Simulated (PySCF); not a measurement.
Match the calculated data to a structure.

All candidates are C5H8O2.

- Triplet: lowest triplet excitation (Tamm–Dancoff): 5.64 eV [TDA wB97X-D/def2-SVPD]
- Dipole: 1.73 D [wB97X-D/def2-SVPD]
- UV, strongest line: among the 8 lowest singlet transitions: S2 at 8.02 eV (155 nm, f = 0.315) [TDDFT wB97X-D/def2-SVPD]
- Polarisability: 64.8 au [wB97X-D/def2-SVPD]
- Rotational structure: rotational constants A, B, C: 7.280, 1.631, 1.500 GHz [GFN2-xTB]
- UV, first state: lowest singlet excitation: 6.08 eV (204 nm, f = 0.000) [TDDFT wB97X-D/def2-SVPD]

Gas-phase values; electronic properties from PySCF, density fitting. Levels stand in brackets. One conformer (not necessarily the lowest) at the GFN2-xTB geometry, without solvent, vibrations or thermal averaging.

Question: Which candidate is it?
A. `COC(=O)C1CC1`
B. `CC(=O)CC(C)=O`
C. `O[C@H]1C=CCOC1`
D. `C=C(OC)C(C)=O`

Answer: A. It is `COC(=O)C1CC1`. Numbering: `[CH3:1][O:2][C:3](=[O:4])[CH:5]1[CH2:6][CH2:7]1`. Its formula, C5H8O2, gives 2 degrees of unsaturation: 1 ring and 1 π bond in the structure found. The optimised geometry has point group Cs and is an asymmetric top.

The others, at the same levels:
- `CC(=O)CC(C)=O` fails: its computed lowest singlet excitation is 4.31 eV (288 nm, f = 0.007) (against 6.08 eV), lowest triplet excitation (Tamm–Dancoff) is 3.76 eV (against 5.64 eV) and strongest line among the 8 lowest singlet transitions is S5 at 7.57 eV (164 nm, f = 0.099) (against S2 at 8.02 eV).
- `C=C(OC)C(C)=O` fails: its computed lowest singlet excitation is 4.02 eV (308 nm, f = 0.000) (against 6.08 eV), lowest triplet excitation (Tamm–Dancoff) is 3.40 eV (against 5.64 eV) and static isotropic polarisability is 68.5 au (against 64.8 au).
- `O[C@H]1C=CCOC1` fails: its computed lowest singlet excitation is 6.34 eV (195 nm, f = 0.021) (against 6.08 eV), lowest triplet excitation (Tamm–Dancoff) is 4.54 eV (against 5.64 eV) and strongest line among the 8 lowest singlet transitions is S3 at 7.26 eV (171 nm, f = 0.238) (against S2 at 8.02 eV).

Each candidate is one conformer, not necessarily the lowest. The conformers computed, where there is a choice (atom-mapped SMILES and torsion angles):
- `[CH3:1][O:2][C:3](=[O:4])[CH:5]1[CH2:6][CH2:7]1`: C1–O2–C3–O4 0°, O2–C3–C5–C6 -146°
- `[CH3:1][C:2](=[O:3])[CH2:4][C:5]([CH3:6])=[O:7]`: C1–C2–C4–C5 89°, C2–C4–C5–C6 89°
- `[CH2:1]=[C:2]([O:3][CH3:4])[C:5]([CH3:6])=[O:7]`: C1–C2–O3–C4 0°, C1–C2–C5–C6 180°

The conformers of `O[C@H]1C=CCOC1` aren't listed.

Time and hardware: 4 timed runs behind this (TDDFT wB97X-D/def2-SVPD; inputs of 15 atoms) took 32 to 72 s of wall time each, on one thread (processor not recorded).
